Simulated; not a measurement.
`B[SiH2]B` + `CCl` → `B[SiH2]CCl` + BH₃  (formal exchange of groups at the Si–B bond)

Gas-phase electronic energies from the program, PBE0-D4/def2-TZVP geometries. CCSD(T)/CBS is the MP2 limit (def2-TZVPP, def2-QZVPP) plus CCSD(T) − MP2 in def2-TZVPP, frozen cores. This one scheme is used for every species. DFT in def2-TZVPP. One conformer a species, not always the lowest. Close contacts that the SMILES don't draw, and that count in the energies: Cl···B 2.22 Å in `B[SiH2]CCl`.

`B[SiH2]B`:

Z-matrix (Å, degrees):
```
Si
B 1 2.009
B 1 2.008 2 100.9
H 1 1.491 2 111.5 3 -118.6
H 1 1.491 2 111.7 3 118.8
H 2 1.195 1 120.8 3 87.8
H 2 1.195 1 120.9 3 -88.7
H 3 1.195 1 120.9 2 88.6
H 3 1.195 1 120.8 2 -87.8
```

`CCl`:

```xyz
5

C    -0.033   -0.041   -0.136
Cl    0.367    0.460    1.517
H    -0.673    0.715   -0.583
H    -0.551   -0.997   -0.094
H     0.890   -0.137   -0.703
```

`B[SiH2]CCl`:

Z-matrix (Å, degrees):
```
B
Cl 1 2.224
Si 1 2.017 2 82.2
H 1 1.198 2 100.3 3 -117.0
H 1 1.196 2 103.0 3 121.3
C 2 1.821 1 86.8 3 14.0
H 3 1.491 1 121.0 2 -127.5
H 3 1.490 1 117.9 2 97.4
H 6 1.088 2 107.2 1 -138.3
H 6 1.089 2 106.1 1 104.2
```

BH₃:

```xyz
4

B     0.000    0.000    0.000
H     0.238    0.476   -1.068
H     0.359    0.555    0.994
H    -0.597   -1.031    0.074
```

```
     species  revPBE energy (Eh)
  `B[SiH2]B`          -342.65953
       `CCl`          -500.04356
`B[SiH2]CCl`          -816.09475
         BH₃           -26.60238
```

(1) Work out ΔE.

(2) What do rigid-rotor, harmonic-oscillator terms from PBE0-D4/def2-TZVP frequencies (298.15 K, 1 bar) make of the CCSD(T)/CBS value? (An estimate is asked.)

Largest T1 diagnostic among the species: 0.015.

## Answers

(1) ΔE = (-816.09475) + (-26.60238) − (-342.65953) − (-500.04356) = 0.00596 Eh = +3.7 kcal/mol. CCSD(T)/CBS gives -0.1 kcal/mol.

(2) The calculation gave: ΔZPE = -0.9 kcal/mol, ΔH = -1.1 kcal/mol, ΔS = -28 J/(mol·K), ΔG = +0.9 kcal/mol.

At CCSD(T), def2-SVP lies +1.4 kcal/mol from the extrapolated value and def2-TZVPP +0.2 kcal/mol. Leaving LDA and LC-ωPBE aside and taking each functional with its dispersion term where it has one, the values, not all of them listed here, spread over 4.9 kcal/mol, from ωB97M-V to B97M-V. LDA lies −4.7 kcal/mol from PBE without D4.

Wall-clock times of runs on species here (4 to 10 atoms): CCSD(T)/def2-SVP single point (4 runs), 0.3 to 3.5 s each; LC-wPBE/def2-TZVPP single point (2 runs), 2.2 to 3.6 s each; wB97M-V/def2-TZVPP single point (4 runs), 1.5 to 17 s each; PBE0-D4/def2-TZVP relaxation (4 runs), 2 to 49 s each; CCSD(T)/def2-QZVPP single point (2 runs), 4.6 to 28 s each; PBE0-D4/def2-TZVP vibrational analysis (4 runs), 3.5 s to 2.9 min each. They ran on 2 threads of Arm Neoverse V1 or Arm Neoverse V2 (where recorded). Some hosts were shared with other jobs. The program was a development build.
